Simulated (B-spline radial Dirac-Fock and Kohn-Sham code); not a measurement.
**1s emission of Pa⁵⁺**

System: Pa⁵⁺, [Xe] 4f14 5d10 6s2 6p6.

Model: independent-particle radiative and Coulomb Auger rates from relativistic LDA hole-state orbitals, with Dirac-Fock energies. Program: a radial finite-basis atomic code.

```
line  multipole  energy (eV)  width (meV)  share (%)
K-L1         M1      91478.5         91.9      0.106
K-L2         E1      92279.7        25900       29.8
K-L3         E1      95862.2        41800       48.0
K-M1         M1     107219.7         29.4     0.0338
K-M2         E1     107580.9         4730       5.44
K-M3         E1     108411.3         9330       10.7
K-M4         E2     108981.7          164      0.189
K-M5         E2     109148.8          189      0.217
K-N2         E1     111363.1         1180       1.35
K-N3         E1     111580.3         2400       2.76
K-N4         E2     111840.7         47.8     0.0550
K-N5         E2     111880.8         55.1     0.0634
K-O2         E1     112345.5          281      0.323
K-O3         E1     112395.9          573      0.658
K-P2         E1     112574.5         59.2     0.0681
K-P3         E1     112584.8          121      0.139
```

The listed lines hold 100.0 % of the radiative rate. The radiative width is 87.0 eV in the length form and 89.0 eV in the velocity form; the two differ because the transition energies are not eigenvalue differences of the potential that gave the orbitals. Kα2/Kα1 is 0.620 and Kβ/Kα is 0.283.

Values without a named source are computed, but for edge energies of neutral atoms, which are taken from tables.
